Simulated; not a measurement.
Two isomers of C2H3FOSi: A = `F[SiH]1C=CO1`, B = `FC1=C[SiH2]O1`.

Calculated with an electronic-structure code (gas phase, PBE0-D4/def2-TZVP geometries, no zero-point term in ΔE). CCSD(T)/CBS is the MP2 limit (def2-TZVPP, def2-QZVPP) plus CCSD(T) − MP2 in def2-TZVPP, frozen cores. Functionals use def2-TZVPP. B3LYP here is the variant with VWN-RPA as its local correlation; programs differ in this.

A:

Z-matrix (Å, degrees):
```
Si
C 1 1.818
C 1 2.119 2 39.0
F 1 1.584 2 121.1 3 113.7
O 1 1.700 2 79.6 3 3.6
H 1 1.475 2 121.6 3 -106.7
H 2 1.076 1 148.1 3 170.5
H 3 1.087 1 168.0 2 -157.1
```

B:

```xyz
8

F    -0.447   -2.244   -0.698
C    -0.204   -1.015   -0.324
C     0.162   -0.503    0.863
Si    0.109    1.062   -0.068
O    -0.342   -0.087   -1.291
H     0.343   -1.004    1.796
H    -0.982    2.035    0.162
H     1.362    1.756   -0.441
```

(1) Which isomer does CCSD(T)/CBS put lower? Give the gap. (An estimate is asked.)

(2) Give E(B) − E(A) in kcal/mol with B3LYP, PBE0-D4, PBE-D4, CCSD(T)/def2-SVP, MP2/def2-TZVPP, HF/def2-TZVPP, BLYP-D4. (Best estimate.)

(3) Does the order hold for the free energy at 298.15 K (harmonic terms from PBE0-D4)? (An estimate is asked.)

Largest T1 diagnostic: 0.014.

## Answers

(1) The calculation gave: A, by 48.8 kcal/mol.

(2) Computed: B3LYP 45.8, PBE0-D4 43.6, PBE-D4 42.2, CCSD(T)/def2-SVP 40.5, MP2/def2-TZVPP 48.8, HF/def2-TZVPP 47.8, BLYP-D4 44.8. None reverses the order clearly.

(3) The program gave: Yes: G(B) − G(A) = +47.4 kcal/mol.

At CCSD(T), def2-SVP lies −8.3 kcal/mol from the extrapolated value and def2-TZVPP −1.4 kcal/mol. Leaving LDA and LC-ωPBE aside and taking each functional with its dispersion term where it has one, the values, not all of them listed here, spread over 5.3 kcal/mol, from revPBE-D4 to BHLYP-D4. LDA lies −1.5 kcal/mol from PBE without D4.

Wall-clock times of runs on species here (8 atoms): revPBE-D4/def2-TZVPP single point (2 runs), 2.4 to 2.5 s each; PBE-D4/def2-TZVPP single point (2 runs), 2.9 to 3.2 s each; PBE0-D4/def2-TZVPP single point (2 runs), 3.1 to 3.6 s each; CCSD(T)/def2-SVP single point (2 runs), 4 to 4.4 s each; PBE0-D4/def2-TZVP relaxation (2 runs), 31 to 43 s each; PBE0-D4/def2-TZVP vibrational analysis (2 runs), 2.2 to 2.5 min each. They ran on 2 threads of Arm Neoverse V1 or Arm Neoverse V2. The hosts were shared, and the program was a development build.
